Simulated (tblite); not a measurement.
Species: C₇H₉FN (doublet state).
Structure used (GFN2-xTB), in Å, numbered top down from 1:
```
atom  x, y, z in Å
C1    -1.9742    0.9089   -0.2341
C2    -1.0667   -0.0030    0.5967
C3    -0.6580   -1.2898   -0.1486
C4     0.7617   -1.0390   -0.6908
C5     1.2619    0.1166    0.1300
C6     2.6515    0.5668    0.1151
N7     3.5826    0.0988   -0.5324
C8     0.2606    0.6526    0.8276
F9     0.3534    1.7109    1.6439
H10   -2.9315    0.4238   -0.4063
H11   -2.1498    1.8468    0.2881
H12   -1.5132    1.1272   -1.1947
H13   -1.5633   -0.2207    1.5470
H14   -1.3589   -1.5257   -0.9470
H15   -0.6425   -2.1292    0.5466
H16    1.4119   -1.9073   -0.5868
H17    0.7551   -0.7619   -1.7476
H18    2.8107    1.4306    0.7817
```

Method: GFN2-xTB as coded in tblite; computed harmonic values from a numerical Hessian at the method's own geometry, unscaled. Errors from tens to a few hundred cm⁻¹ against measured bands are possible. One conformer, not necessarily the lowest. Open shells enter through the occupations alone, without spin polarisation, and single modes of such species can be off by tens of per cent.

Harmonic wavenumbers (cm⁻¹): 67.7, 94.6, 160.2, 162.5, 220.0, 223.1, 300.1, 346.7, 368.5, 497.4, 544.2, 579.2, 632.9, 764.8, 797.7, 816.1, 930.3, 971.1, 974.8, 1031.7, 1063.5, 1082.3, 1118.8, 1129.2, 1150.3, 1188.5, 1209.3, 1226.6, 1284.2, 1294.0, 1297.5, 1325.0, 1405.7, 1469.6, 1485.4, 1494.6, 1497.3, 1679.8, 1778.0, 2759.5, 2943.2, 2963.1, 2997.6, 3008.4, 3020.4, 3038.9, 3040.5, 3044.4.

A = 2628, B = 1305, C = 969.6 MHz; mass 126.072 u (most abundant isotopes); point group C1, symmetry number 1; spin multiplicity 2.

Q: Zero-point energy?

A: ½Σν̃ = 31240 cm⁻¹ = 89.32 kcal/mol.

Q: Entropy at 350 K, 1 bar (ideal gas, RRHO, classical rotation)?

A: Translation 41.23, rotation 29.44, vibration 28.95, spin (R ln 2) 1.38: S = 101.0 cal/(mol K).

Q: And Cp and H(350 K) − H(0)?

A: Cp = 40.12 cal/(mol K), of which vibrations give 32.17 (their classical limit is 48 R = 95.4); H(350 K) − H(0) = 8.31 kcal/mol without the zero-point energy, 5.53 from vibrations.

Q: How do the functions run with temperature in this model?

A: 
```
T (K)  S (cal/(mol K))  Cp (cal/(mol K))  H − H(0) (kcal/mol)  G − H(0) (kcal/mol)  ln q(vib)
  100             68.2              17.2                 1.19                -5.63       1.09
  200             82.9              26.1                 3.36               -13.22       3.24
  300             95.2              35.3                 6.42               -22.13       5.48
  500            117.6              53.1                15.34               -43.44      10.04
  800            146.7              70.6                34.12               -83.21      16.78
 1000            163.3              78.0                49.02              -114.24      21.03
```

q(vib) and H(0) count from the zero-point level.

Q: Blend soft modes into free rotors: weight 1/[1 + (100 cm⁻¹/ν̃)⁴] for the oscillator and the rest for a rotor with moment μB/(μ + B), μ = h/(8π²ν), B = 10⁻⁴⁴ kg m². What vibrational entropy results?

A: 27.49 cal/(mol K) in place of 28.95, which changes −T·S at 350 K by +0.51 kcal/mol.

Q: What must be added to the electronic energy to get the Gibbs energy at 350 K and 1 bar?

A: ZPE + [H(350 K) − H(0)] − T·S = 89.32 + 8.31 − 35.35 = 62.28 kcal/mol.

Hindered rotation and anharmonicity are outside this model. Other conformers, if any are populated, would add a mixing term that is left out. The structure is chiral; the term R ln 2 for an equal mix with its mirror image is left out.

The GFN2-xTB harmonic vibrations run behind this (18 atoms in its input) took 0.6 s of wall time on one thread of Arm Neoverse V1. The host was shared, so the time is rough.
